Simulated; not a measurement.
**In₂Pd: single run**

Input:

```yaml
crystal:
  lattice:
    - [0.0, 3.348679, 0.0]
    - [3.348679, 0.0, 0.0]
    - [1.674339, 1.674339, -6.014386]
  atoms:
    - { symbol: In, position: [0.34, 0.34, 0.32] }
    - { symbol: In, position: [0.66, 0.66, 0.68] }
    - { symbol: Pd, position: [0.0, 0.0, 0.0] }
  symmetry: { tolerance: 0.0003 }
kpoints:
  mp_grid: { grid: [6, 6, 6], shift: [0, 0, 0] }
magnetization:
  spin_polarized: false
scf:
  occupations: { method: fermi_dirac }
  max_iter: 3
hamiltonian:
  pseudopotentials: { kind: paw }
  xc: r2scan
basis:
  ecutwfc: 500
output:
  forces: true
  stress: true
  eigenvalues: true
```

The command:

```bash
dft run input.yaml --threads 1 --pin off --max-ram 2560MiB --backend cpu --events-out ev --progress --plain --runs-dir out
```

Output (shortened):

```
Warning: RAYON_NUM_THREADS=1 ignored (pool sized by the plan → 1); use --threads N
Pseudopotentials: kind: paw
Pseudopotential: In, paw, valence charge 13, recommended cutoff 500 eV (meta_gga), In.paw
Pseudopotential: Pd, paw, valence charge 18, recommended cutoff 500 eV (meta_gga), Pd.paw
Functional definition: r2SCAN
  exchange = r2scan_x(k0 = k0, k1 = k1, a1 = a1)
  correlation = r2scan_c
Crystal: 3 atoms, lattice volume = 67.443 Å³
Basis set: ecut = 500 eV, 1721 PW (Γ), exchange–correlation on 100×100×192 points (64 copies of the dense FFT grid, shifted against one another)
Bands: 27, of which v1, the nominal top of the filled ones, is band 22 counted from 1 (21 counted from 0)
Symmetry: 16 space group operations
Space group: I4/mmm (ITA 139), of the structure as read, at distance tolerance 1.2e-3 Å
[… 7 lines left out …]
Initial density: superposition of atomic densities (neutral atoms: chi_scale 0, normalization atom), corrected by the library's trained network
Functional: x = r2scan, c = r2scan; τ floored in thin density (d = 2e-4 eV/Å³)
SCF iter   1: F=—  HF=-18209.941132 eV  Δρ=1.14e-2  dr2=7.83e-2  dr2_τ=8.74e-3
SCF iter   2: F=—  HF=-18209.950804 eV  Δρ=5.49e-3  dr2=8.24e-3  dr2_τ=1.85e-3
SCF iter   3: F=—  HF=-18209.950084 eV  Δρ=2.35e-3  dr2=2.62e-3  dr2_τ=1.61e-4
Error: did not converge after 3 iterations: dr2 = 2.62e-3 (threshold 1.00e-7), under the density mixer `msr1`, which `scf.mixing.algorithm: auto` chose by the deck's other keys (type `scf.mixing.algorithm: msr1` to keep it); […]
```

**Question.** Why did it fail?

**Answer.** It holds too few SCF iterations: `scf.max_iter` typed as 3. No converged result was reached.

The run took 7.1 s of wall time on 1 CPU thread(s) of a shared host, from atoms.
